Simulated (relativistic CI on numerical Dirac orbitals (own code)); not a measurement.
Radial Dirac CI calculation of Cs15+.

Command:

```sh
python run_levels.py task.json out
```

Input:

```
atom Cs  Z=55  charge=15  electrons=40
nucleus A=133  rms_radius_fm=4.8041
hamiltonian dirac-coulomb  breit=on  qed=on  c_scale=1
orbitals kli  potential=per-configuration
slater_scale 1.2
correlation none
mixing on
grid step=0.0125 r_max=9.3
scf mixing=0.4 start=green max_iterations=30 tolerance=2e-08 node_fill=0.05
configurations
  [Kr] 4d4
  [Ar] 3d10 4s2 4p5 4d5
end
```

Output:

```
SCF 1: [Kr] 4d4
 iter      energy (Ha)   residual   last orbital (Ha)
    1     -7609.455250   4.80e+00    -25.23370
    2     -7683.004061   2.37e+00    -18.76927
    3     -7705.361302   1.81e-01    -13.95446
    4     -7705.472445   1.01e-01    -14.15220
    5     -7705.503167   3.86e-03    -13.92139
    6     -7705.503342   4.39e-04    -13.91710
    7     -7705.503353   6.55e-06    -13.91610
    8     -7705.503354   5.88e-06    -13.91610
    9     -7705.503354   2.57e-07    -13.91610
   10     -7705.503354   5.37e-09    -13.91610
SCF 2: [Ar] 3d10 4s2 4p5 4d5
 iter      energy (Ha)   residual   last orbital (Ha)
    1     -7604.999888   4.82e+00    -25.23370
    2     -7679.309283   2.37e+00    -18.74194
    3     -7701.730208   1.84e-01    -13.93304
    4     -7701.844800   9.89e-02    -14.13790
    5     -7701.873481   4.66e-03    -13.91039
    6     -7701.873661   3.45e-04    -13.90490
    7     -7701.873673   5.48e-05    -13.90351
    8     -7701.873674   7.68e-06    -13.90362
    9     -7701.873674   1.87e-06    -13.90361
   10     -7701.873674   9.65e-09    -13.90361
orbital energies (Ha): 3p3/2 -48.0303  3d3/2 -39.1552  3d5/2 -38.6205  4s -19.6746  4p1/2 -17.7710  4p3/2 -17.1880  4d3/2 -14.0268  4d5/2 -13.9161
configuration averages (Ha): Dirac-Coulomb, Breit, QED
  4p6 4d4                      -7705.503354    6.127915    4.099056
  4p5 4d5                      -7701.873674    6.117306    4.098350
levels: no., configuration, term, J, E (cm-1), weight
   1 4p6 4d4                5D   0                0.0  0.77
   2 4p6 4d4                5D   1             7248.0  0.90
   3 4p6 4d4                5D   2            14870.3  0.95
   4 4p6 4d4                5D   3            21768.4  0.93
   5 4p6 4d4                5D   4            27634.7  0.84
   6 4p6 4d4                3P   0            48546.7  0.65
   7 4p6 4d4                3H   4            51982.5  0.62
   8 4p6 4d4                3G   3            63009.1  0.62
   9 4p6 4d4                3H   5            63193.8  0.80
  10 4p6 4d4                3P   1            65299.7  0.84
  11 4p6 4d4                3F   2            66160.4  0.80
  12 4p6 4d4                3H   6            68541.8  0.80
  13 4p6 4d4                3G   4            74823.2  0.38
  14 4p6 4d4                3P   2            80657.7  0.57
lowest total energy -7695.695056 Ha
end: converged
```

Against the reference input this run has: Slater scale 1.2, iteration limit 30. The reference run ends at -7695.655358 Ha with Breit and QED terms.
